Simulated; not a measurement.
Values are calculated unless marked as measured or tabulated.
Q: The mean radii <r> (bohr) of the occupied orbitals of an atom or ion are listed with their occupations. Code: a radial shooting solver on a logarithmic mesh with Libxc functionals. Model: scalar-relativistic Kohn-Sham, PBEsol, spin-polarised, spherical densities, finite nucleus; Fermi nuclear charge, rms radius of each element as measured or else 0.836 A^(1/3) + 0.57 fm.

orbital  occ.      <r>
1s          2  0.01317

Name the element and its charge. Open shells, if any, are filled with parallel spins first.

A: Z = 94, plutonium, charge +92: Pu92+ in [He]. The 1s radius gives Z: for a bare nucleus <r> = (2 gamma + 1)/(2Z) with gamma = sqrt(1 - (Z/c)^2), 0.01306 bohr for Z = 94, and screening makes it slightly larger (0.01317 here). The occupations add up to 2, and the charge is Z minus that.

Time and hardware: the run behind this took 0.08 s (wall time) on one thread (processor not recorded).
